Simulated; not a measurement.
Relaxation of silanone (intended: SMILES O=[SiH2]; positions of Si1 and O2 exchanged). Method: frozen-core CCSD(T)/def2-TZVP, restricted as run.

Input:
```yaml
crystal:
  periodic: [false, false, false]
  atoms:
    - { symbol: Si, position_ang: [-0.2641, 1.5212, 0.009] }
    - { symbol: O, position_ang: [-0.0089, 0.0385, -0.0008] }
    - { symbol: H, position_ang: [-1.0415, -0.9893, -0.0244] }
    - { symbol: H, position_ang: [1.3145, -0.5704, 0.0163] }
basis:
  gaussian: { orbitals: def2-TZVP }
correlation:
  method: ccsd_t
scf:
  omitted_lower_state_checks: [cluster_reference, increment]
magnetization:
  spin_polarized: false
relax:
  f_tol: 0.004
  max_steps: 150
  escape_saddle: false
```

Output:

```
[...]
mean field -9922.48769134 eV, -364.6446969531 hartree, gradient 2.0e-6 eV, S^2 0.000000; 0 other end points of the search recorded, 0 dependent functions left out; unrestricted orbitals would lower it
6 core orbitals not correlated
reference -9922.48769134 eV, -364.6446969531 hartree; 6, 6 occupied and 68, 68 virtual orbitals, 567 factors
densities: 0.23 GiB planned
second order -10.68552931 eV of doubles, -0.00000000 eV of singles
coupled cluster: 0.17 GiB planned
cycle   1  -10.08098769 eV  change    6.0e-1 eV  update   4.7e-1  0.05 s
cycle   2  -10.73058450 eV  change   -6.5e-1 eV  update   8.0e-1  0.05 s
cycle   3  -10.85528174 eV  change   -1.2e-1 eV  update   2.8e-1  0.05 s
cycle   4  -10.56944758 eV  change    2.9e-1 eV  update   2.8e-1  0.05 s
cycle   5  -10.77345324 eV  change   -2.0e-1 eV  update   2.0e-1  0.05 s
cycle   6  -10.74124804 eV  change    3.2e-2 eV  update   3.9e-1  0.05 s
cycle   7  -11.36224098 eV  change   -6.2e-1 eV  update   3.8e-1  0.05 s
cycle   8  -11.32093220 eV  change    4.1e-2 eV  update   7.9e-1  0.05 s
cycle   9  -11.22696331 eV  change    9.4e-2 eV  update   4.6e-1  0.05 s
cycle  10  -11.17618198 eV  change    5.1e-2 eV  update   1.7e-1  0.05 s
cycle  11  -11.17331918 eV  change    2.9e-3 eV  update   7.5e-2  0.05 s
cycle  12  -11.16085155 eV  change    1.2e-2 eV  update   7.3e-3  0.05 s
cycle  13  -11.17546371 eV  change   -1.5e-2 eV  update   3.2e-2  0.05 s
cycle  14  -11.17676286 eV  change   -1.3e-3 eV  update   3.2e-3  0.05 s
cycle  15  -11.17853968 eV  change   -1.8e-3 eV  update   1.5e-3  0.05 s
cycle  16  -11.17825236 eV  change    2.9e-4 eV  update   1.1e-3  0.05 s
cycle  17  -11.17766050 eV  change    5.9e-4 eV  update   6.9e-4  0.05 s
cycle  18  -11.17721712 eV  change    4.4e-4 eV  update   5.9e-4  0.05 s
cycle  19  -11.17698673 eV  change    2.3e-4 eV  update   2.5e-4  0.05 s
cycle  20  -11.17698521 eV  change    1.5e-6 eV  update   1.5e-4  0.05 s
cycle  21  -11.17707641 eV  change   -9.1e-5 eV  update   1.1e-4  0.05 s
cycle  22  -11.17717289 eV  change   -9.6e-5 eV  update   9.2e-5  0.05 s
cycle  23  -11.17719917 eV  change   -2.6e-5 eV  update   6.9e-5  0.05 s
cycle  24  -11.17723225 eV  change   -3.3e-5 eV  update   3.3e-5  0.05 s
cycle  25  -11.17723670 eV  change   -4.5e-6 eV  update   1.4e-5  0.05 s
cycle  26  -11.17723215 eV  change    4.6e-6 eV  update   3.7e-6  0.05 s
cycle  27  -11.17723113 eV  change    1.0e-6 eV  update   1.2e-6  0.05 s
cycle  28  -11.17722958 eV  change    1.5e-6 eV  update   9.0e-7  0.05 s
cycle  29  -11.17722818 eV  change    1.4e-6 eV  update   7.0e-7  0.05 s
cycle  30  -11.17722810 eV  change    8.3e-8 eV  update   6.7e-7  0.05 s
coupled cluster: 0.20 GiB planned
cycle   1  -11.17722666 eV  update   8.5e-7  0.05 s
cycle   2  -11.17722687 eV  change   -2.2e-7 eV  update   6.3e-7  0.05 s
cycle   3  -11.17722652 eV  change    3.6e-7 eV  update   7.4e-7  0.05 s
cycle   4  -11.17722632 eV  change    1.9e-7 eV  update   5.9e-7  0.05 s
perturbative tasks: 0 of 660
perturbative tasks: 33 of 660
perturbative tasks: 66 of 660
perturbative tasks: 99 of 660
perturbative tasks: 132 of 660
perturbative tasks: 165 of 660
perturbative tasks: 198 of 660
perturbative tasks: 231 of 660
perturbative tasks: 264 of 660
perturbative tasks: 297 of 660
perturbative tasks: 330 of 660
perturbative tasks: 363 of 660
perturbative tasks: 396 of 660
perturbative tasks: 429 of 660
perturbative tasks: 462 of 660
perturbative tasks: 495 of 660
perturbative tasks: 528 of 660
perturbative tasks: 561 of 660
perturbative tasks: 594 of 660
perturbative tasks: 627 of 660
perturbative correction -0.99992486 eV, -0.0367465608 hartree
the calculation of the forces begins
densities: 0.29 GiB planned
WARN: the results are in doubt because the forces depend on a large response of the orbitals (multiplier 0.569) and may be wrong
relax step  55: F+E_penalty+E_count = -9934.66484252 eV  Δ(F+E_penalty+E_count) = +3.026e1 eV  max|allowed force component| = 2.635e0 eV/Å  Δτ_max = 0.0000 Å  (30 SCF iters, rejected (line search))
Unfinished report: …
this run last wrote the structure of step 33 to last_step.txt
Error: geometry relaxation stalled after 55 steps at max|allowed force component| = 1.06e3 eV/Å: a line search along the steepest descent rejected every trial down to a displacement of 1.8e-5 Å, where the energy changed by +3.03e1 eV against the -3.21e-2 eV the forces predict — the energy disagrees with the forces at that scale, which further steps cannot mend; in a Gaussian basis set `accuracy: high`, else tighten `scf.convergence` (under a hybrid functional on plane waves `scf.exx.energy_threshold` too), narrow the smearing (`scf.occupations.width`), refine the k-mesh (`kpoints`) and, where the input allows it, the basis (`basis.ecutwfc`)
```

The run did not converge; its last values are not results. Cause: geometry relaxation stalled after 55 steps at max|allowed force component| = 1.06e3 eV/Å: a line search along the steepest descent rejected every trial down to a displacement of 1.8e-5 Å, where the energy changed by +3.03e1 eV against the -3.21e-2 eV the ….
